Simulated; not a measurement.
The same hydrogenolysis along the group O, S, Se, Te.

Isolated molecules relaxed with PBE0-D4/def2-TZVP; ΔE leaves out vibrations. CBS: MP2 limit from def2 TZ/QZ plus the TZ coupled-cluster correction, frozen cores. This one scheme is used for every species. Functionals use def2-TZVPP. B3LYP here is the variant with VWN-RPA as its local correlation; programs differ in this. def2 core potentials past Kr. For Se, Te outer-core shells are correlated without core-valence functions, which leaves a few kJ/mol of doubt a bond. Scalar relativity is left out up to krypton. Each species was taken in one conformer, which may not be the lowest.

```json
{"reaction": "`[SiH3]CO[SiH3]` + H₂ → silanol + `C[SiH3]`", "PBE0-D4 (eV)": "-1.38", "B3LYP-D4 (eV)": "-1.30"}
{"reaction": "`[SiH3]CS[SiH3]` + H₂ → `[SiH3]S` + `C[SiH3]`", "PBE0-D4 (eV)": "-0.83", "B3LYP-D4 (eV)": "-0.82"}
{"reaction": "`[SiH3]C[Se][SiH3]` + H₂ → `[SiH3][SeH]` + `C[SiH3]`", "PBE0-D4 (eV)": "-0.75", "B3LYP-D4 (eV)": "-0.73"}
{"reaction": "`[SiH3]C[Te][SiH3]` + H₂ → `[SiH3][TeH]` + `C[SiH3]`", "PBE0-D4 (eV)": "-0.61", "B3LYP-D4 (eV)": "-0.59"}
```

(1) Give the CCSD(T)/CBS values in the same order. (Estimate.)

Largest T1 diagnostic: 0.011, for `[SiH3]CO[SiH3]`.

## Answers

(1) The calculation gave: -1.38, -0.82, -0.71, -0.52 eV.

Wall-clock times of runs on species here (2 to 12 atoms): PBE0-D4/def2-TZVPP single point (10 runs), 0.05 to 4.4 s each; PBE0-D4/def2-TZVP vibrational analysis (9 runs), 0.15 s to 3 min each. They ran on 2 to 4 threads of AMD EPYC 7B13 or Arm Neoverse V2 (where recorded). Some hosts were shared, so the times are rough. The program was a development build.
